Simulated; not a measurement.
Reactions of C2H6BFO2, SMILES `COB(F)OC`.

Gas-phase electronic energies from the program, PBE0-D4/def2-TZVP geometries. CCSD(T)/CBS adds triple-zeta CCSD(T) − MP2 to the extrapolated MP2 energy (def2 sets, frozen cores). This one scheme is used for every species. def2 core potentials past Kr. For Br, Ge, I outer-core shells are correlated without core-valence functions, which leaves a few kJ/mol of doubt a bond. Scalar relativity is left out up to krypton. One conformer a species, not always the lowest.

Question: Order these by ΔE at CCSD(T)/CBS, lowest first. (An estimate is asked.)
A. `COB(F)OC` + H₂O → `COB(O)F` + CH₃OH
B. `COB(F)OC` + `BBCl` → `BB(F)OC` + `COBCl`
C. `COB(F)OC` + H₂ → `COBF` + CH₃OH
D. `COB(F)OC` + HCl → `COB(Cl)OC` + H–F
E. `COB(F)OC` + `FB(Br)Br` → 2 `COB(F)Br`
F. `COB(F)OC` + H₂S → `COB(S)OC` + H–F
G. `COB(F)OC` + `[F][GeH2][I]` → `COB(F)F` + `C[O][GeH2][I]`
H. `COB(F)OC` + `N[SiH2][SiH2]N` → `C[SiH](N)[SiH2]N` + `COB(O)F`

Answer: H (-100.0 kJ/mol), E (-18.8 kJ/mol), B (-4.4 kJ/mol), A (+5.5 kJ/mol), G (+17.3 kJ/mol), D (+49.4 kJ/mol), F (+73.1 kJ/mol), C (+104.9 kJ/mol).

Largest T1 diagnostic: 0.013, for `BB(F)OC`.

Wall times of runs on species here: PBE0-D4/def2-TZVP vibrational analysis (19 runs), 0.15 s to 6.6 min each. They ran on 2 to 4 threads of various AMD EPYC, Arm Neoverse and Intel Xeon processors (where recorded). Some shared hosts; development build.
